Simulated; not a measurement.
The numbers below are computed, except where a source is named.
Problem. Spin polarisation of the 5s1 shell in In2+. Start: [Kr] 4d10 5s(up 0.5, down 0.5); electrons of 5s are moved from spin down to spin up, other shells keep equal spins. Code: a radial shooting solver on a logarithmic mesh with Libxc functionals. Model: scalar-relativistic Kohn-Sham, PBE, spin-polarised, spherical densities, point nucleus. Estimate the energy gained and the exchange splitting at a moment of 1 Bohr magnetons.

Solution. At moment 1 the spin-polarisation energy is -0.255 eV and the 5s exchange splitting 1.053 eV, that is 1.053 eV per Bohr magneton; E = -I m^2/4 would give I = 1.021 eV.

Time and hardware: two timed runs behind this took 0.16 s of wall time each, on one thread (processor not recorded).
